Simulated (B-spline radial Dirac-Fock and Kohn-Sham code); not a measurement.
# Scattering functions of Gd³⁺

System: gadolinium as Gd³⁺, [Xe] 4f7, inside a Watson sphere of charge -3 and radius 2.2 Å (a model of the Madelung potential; inside it an electron's potential energy is raised by 19.6 eV).

These are calculated numbers from a radial atomic solver; the model is Dirac-Fock orbitals of the configuration average with a finite nucleus. f₀ is the Fourier transform of the spherical electron density, S the Waller-Hartree incoherent function, and s = sin θ/λ.

```
s (Å⁻¹)      f₀       S
      0  61.000   0.000
   0.05  60.363   0.677
    0.1  58.560   2.463
   0.15  55.877   4.821
    0.2  52.682   7.296
   0.25  49.317   9.681
    0.3  46.037  11.935
   0.35  42.985  14.054
    0.4  40.213  16.017
   0.45  37.717  17.810
    0.5  35.461  19.438
    0.6  31.525  22.315
    0.7  28.179  24.875
    0.8  25.328  27.234
    0.9  22.935  29.434
      1  20.968  31.492
    1.1  19.370  33.415
    1.2  18.071  35.200
    1.4  16.071  38.321
    1.6  14.477  40.848
    1.8  13.022  42.884
      2  11.629  44.566
    2.5   8.610  47.825
      3   6.610  50.259
    3.5   5.487  52.150
      4   4.830  53.648
      5   3.898  55.830
      6   3.057  57.265
```

f₀ starts at the number of electrons, 61, and has fallen to half at s ≈ 0.63 Å⁻¹. The sum of ⟨r²⟩ over the electrons is 35.11 bohr².
